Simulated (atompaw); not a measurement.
**Te (Z = 52): PAW (atompaw) pseudisation with LDA (PW92), scalar-relativistic reference atom.**

Input for atompaw 4.2.0.5:

```
Te 52
LDA-PW scalarrelativistic loggrid 1500 logderivrange -5 5 251
5 5 4 0 0 0
5 1 4
0 0 0
c
c
c
c
v
c
c
c
v
c
v
2
2.20 1.85 1.80 1.30
y
3.65
n
y
3.8
n
y
-2.1
n
custom polynom2 7 10 vanderbiltortho sinc
3 0 troulliermartins
2.20
2.20
2.20
1.80
2.20
2.20
PWSCFOUT
UPFDX 0.0125d0 UPFXMIN -7.d0 UPFZMESH 52.d0
END
```

Command:

```bash
atompaw < Te.input > Te.log
```

The program printed (summary file):

```
[... start of the log left out ...]
   Valence                  :     -500.65694700598095

 PAW parameters:
       lmax =            2
         rc =    2.2188335014053435
        irc =         1089
   rc_shape =    1.8636110494803002
    rc_vloc =    1.8154728700620852
    rc_core =    1.3032386491452730
   Vloc: Norm-conserving Troullier-Martins with l= 3;e=   0.0000E+00
   Projector type: improved polynomial pseudization + Vanderbilt ortho.
   Sinc^2 compensation charge shape zeroed at   1.8636E+00

 Number of basis functions     6
 No.   n  nodes  l      Energy         Cp coeff         Occ
  1    5    4    0   -0.1128764E+01  0.9210188E+01  0.2000000E+01
  2  999    5    0    0.3650000E+01  0.6948067E+00  0.0000000E+00
  3    5    3    1   -0.4491581E+00  0.1683066E+02  0.4000000E+01
  4  999    4    1    0.3800000E+01  0.3600413E+00  0.0000000E+00
  5    4    1    2   -0.3064937E+01  0.3675182E+01  0.1000000E+02
  6  999    2    2   -0.2100000E+01 -0.4859408E+01  0.0000000E+00

 Eigenvalues of overlap operator (in the basis of projectors):
    1       -2.01723328E-02
    2        1.20805510E-01
    3        7.56938522E+00
    4        2.40768405E+01
    5        4.92050857E+01
    6        3.69632013E+03

The overlap operator has at least one negative eigenvalue!
It might be not positive definite...
Program is stopping.
This probably means that your projectors are too similar
or that your PAW basis is incomplete.
Advice: try to change your input parameters (f.i. : reference energies).
```

The run stopped because the overlap operator built from these waves and projectors is not positive definite.

The run took about 2.6 s on one core of a shared server CPU.
